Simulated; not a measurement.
C4H16Cl2CoN4²⁺, that is trans-[CoCl2(en)2]+ with one electron fewer, relaxed as a doublet with UKS r2SCAN-D4/def2-SVP, starting from the r2SCAN-D4/def2-SVP geometry of the charge +1 singlet. Force threshold 0.03 eV/Å.

The name describes the singlet; other states may take another shape.

Start:

```xyz
27

Co    0.0000    0.0000    0.0000
Cl    2.0477    0.8683   -0.2836
Cl   -2.0476   -0.8685    0.2835
N    -0.2075    1.0264    1.6589
C    -0.0425    0.1025    2.8083
C     1.0843   -0.8426    2.4522
N     0.7587   -1.4179    1.1237
H     0.5298    1.7415    1.6643
H    -1.1175    1.4924    1.7173
H     0.1629    0.6484    3.7430
H    -0.9897   -0.4467    2.9223
H     2.0329   -0.2943    2.3453
H     1.2149   -1.6273    3.2146
H     0.0405   -2.1465    1.2143
H     1.5986   -1.8340    0.7114
N     0.2044   -1.0278   -1.6585
C    -0.6041   -0.3767   -2.7188
C    -0.4376    1.1168   -2.5416
N    -0.7556    1.4192   -1.1241
H     1.2016   -1.0074   -1.9040
H    -0.0875   -2.0033   -1.5506
H    -0.2964   -0.7050   -3.7246
H    -1.6518   -0.6733   -2.5569
H     0.6086    1.4145   -2.7107
H    -1.0814    1.6839   -3.2330
H    -1.7718    1.4122   -0.9747
H    -0.3937    2.3450   -0.8781
```

```tsv
step	energy (eV)	largest force component (eV/Å)	SCF passes
1	-73002.4022	0.677	110
2	-73002.4849	0.258	38
3	-73002.4992	0.046	34
4	-73002.4997	0.008	36
```

Force components are those of the run's own axes.

End:

```xyz
27

Co    0.000    0.000    0.000
Cl    1.988    0.843   -0.275
Cl   -1.988   -0.843    0.275
N    -0.210    1.015    1.702
C    -0.038    0.087    2.857
C     1.099   -0.841    2.502
N     0.778   -1.418    1.164
H     0.514    1.745    1.724
H    -1.122    1.485    1.762
H     0.166    0.655    3.779
H    -0.983   -0.461    2.993
H     2.053   -0.299    2.414
H     1.225   -1.644    3.246
H     0.077   -2.165    1.261
H     1.620   -1.838    0.752
N     0.184   -1.026   -1.699
C    -0.623   -0.367   -2.766
C    -0.438    1.121   -2.593
N    -0.752    1.429   -1.168
H     1.180   -1.027   -1.959
H    -0.106   -2.005   -1.592
H    -0.298   -0.711   -3.761
H    -1.674   -0.665   -2.625
H     0.603    1.426   -2.782
H    -1.094    1.700   -3.264
H    -1.771    1.446   -1.027
H    -0.392    2.359   -0.921
```

By distances, no bond broke or formed. The bond that changes most is Co1–Cl3, from 2.24 to 2.18 Å (atoms count from 1).

No frequencies were taken in this run, so the end may be a saddle point.

It took 20 s on 2 threads of AMD EPYC 7R13 on a shared host and a share (18 GiB) of an NVIDIA H100 80GB HBM3, peak host memory 1 GiB.
